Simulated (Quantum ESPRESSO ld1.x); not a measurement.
All-electron atom: the molybdenum ion Mo5+ in [Kr] 4d1 (the NIST ground configuration).

Method: scalar-relativistic Kohn-Sham, LDA (Slater exchange, Perdew-Zunger correlation), spin-polarised, spherical densities, point nucleus; open shells are filled with parallel spins first; computed with ld1.x of Quantum ESPRESSO 7.5.

Energy parts (eV):
| part | energy |
|---|---|
| total | -109911.25 |
| kinetic | 113304.71 |
| electron-nucleus | -262557.16 |
| Hartree | 42528.81 |
| exchange-correlation | -3187.60 |

Orbitals (lengths in bohr, moments of r in powers of bohr; r(max) is where P^2 peaks):
orbital  occ.  eigenvalue (eV)     <r^2>      <r^4>  r(max)
1s up       1         -19861.9  0.001672  7.235e-06   0.023
1s down     1         -19861.9  0.001672  7.235e-06   0.023
2s up       1         -2863.95   0.02791   0.001340   0.130
2s down     1         -2863.78   0.02791   0.001340   0.130
2p up       3         -2569.30   0.02195  0.0009590   0.104
2p down     3         -2569.17   0.02195  0.0009589   0.104
3s up       1         -541.957    0.2113    0.06918   0.385
3s down     1         -541.841    0.2113    0.06913   0.385
3p up       3         -445.427    0.2161    0.07618   0.376
3p down     3         -445.299    0.2160    0.07610   0.376
3d up       5         -287.977    0.2069    0.08286   0.321
3d down     5         -287.805    0.2068    0.08268   0.321
4s up       1         -127.901     1.307      2.524   0.975
4s down     1         -127.104     1.305      2.515   0.975
4p up       3         -100.932     1.565      3.709    1.05
4p down     3         -100.089     1.562      3.700    1.05
4d up       1         -61.3999     2.400      9.261    1.24
4d down     0         -60.5197     2.407      9.348    1.24
5s up       0         -47.5702     6.140      52.50    2.22
5s down     0         -46.9597     6.211      53.80    2.24
5p up       0         -39.4833     7.626      81.58    2.49
5p down     0         -38.9800     7.741      84.10    2.49

The highest occupied level is 4d up at -61.400 eV. The density falls to 0.001 e/bohr^3 at r = 2.80 bohr.

Timing: the run behind this took 0.79 s of wall time on one thread (processor not recorded).
